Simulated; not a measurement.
Species: the berkelium ion Bk4+. Configuration: [Rn] 5f7. Method: scalar-relativistic Kohn-Sham, SCAN, spin-polarised, spherical densities, finite nucleus; open shells are filled with parallel spins first (spin-orbit coupling, left out, can overturn this in heavy ions); meta-GGA in the generalised Kohn-Sham scheme; Fermi nuclear charge, rms radius 5.82 fm (estimated from 0.836 A^(1/3) + 0.57 fm); computed with a radial shooting solver on a logarithmic mesh with Libxc functionals.

Radial electron density D(r) = 4 pi r^2 rho(r):

```
   r/bohr * D(r) (the largest magnitude, 194, reaches the edge; | marks zero)
 0.001096 |        *
 0.001485 |            *
 0.001997 |                 *
 0.002706 |                       *
 0.003667 |                              *
  0.00493 |                                    *
 0.006682 |                                       *
 0.008984 |                                       *
  0.01218 |                                    *
   0.0165 |                                  *
  0.02219 |                                       *
  0.03007 |                                                 *
  0.04042 |                                                      *
  0.05479 |                                               *
  0.07425 |                                           *
  0.09983 |                                                   *
   0.1353 |                                               *
   0.1834 |                                 *
   0.2465 |                                      *
   0.3341 |                                *
   0.4492 |               *
   0.6088 |            *
    0.825 |         *
    1.109 |    *
    1.503 |  *
    2.037 |*
    2.739 *
    3.712 *
    4.991 *
```

D(r) has 4 maxima, at r = 0.00766, 0.0392, 0.111, 0.269 bohr, and minima at 0.0159, 0.0691, 0.192 bohr, inside which lie 1.82, 10.76, 30.15 electrons.

Timing: the calculation behind this took 0.28 s (wall time) on one thread (processor not recorded).
